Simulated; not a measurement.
Two isomers of C2H6GeS: A = `C=C[S][GeH3]`, B = `S/C=[CH]\[GeH3]`.

Computed with an electronic-structure code on PBE0-D4/def2-TZVP structures; ΔE is electronic, products minus reactants. CBS: MP2 limit from def2 TZ/QZ plus the TZ coupled-cluster correction, frozen cores. Functionals use def2-TZVPP. B3LYP here is the variant with VWN-RPA as its local correlation; programs differ in this. For Ge outer-core shells are correlated without core-valence functions, which leaves a few kJ/mol of doubt a bond. Scalar relativity is left out up to krypton. Each species was taken in one conformer, which may not be the lowest.

Which is lower in electronic energy at CCSD(T)/CBS, and by how much? (Estimate.)

Computed: A, by 53.8 kJ/mol.

Give E(B) − E(A) in kJ/mol with PBE-D4, ωB97M-V, B2PLYP, MP2/def2-TZVPP, B3LYP, CCSD(T)/def2-TZVPP, r2SCAN-D4. (Estimate.)

Computed: PBE-D4 55.4, ωB97M-V 55.7, B2PLYP 56.9, MP2/def2-TZVPP 53.5, B3LYP 58.6, CCSD(T)/def2-TZVPP 52.6, r2SCAN-D4 56.3. None reverses the order clearly.

Largest T1 diagnostic: 0.012.

In def2-TZVPP, CCSD(T) changes the Hartree–Fock value by −12.6 kJ/mol (the triples alone add −0.9 kJ/mol) and MP2 changes it by −11.8 kJ/mol. From BLYP to BHLYP (50 % exact exchange), in def2-TZVPP and without D4, E(B) − E(A) moves by +3.0 kJ/mol.

Wall-clock times of runs on species here (10 atoms): PBE-D4/def2-TZVPP single point (2 runs), 1.4 to 2 s each; PBE0-D4/def2-TZVP vibrational analysis (2 runs), 88 s to 1.8 min each. They ran on 4 threads of Intel Xeon 6975P-C or Intel Xeon at 2.8 GHz. The hosts were shared, and the program was a development build.
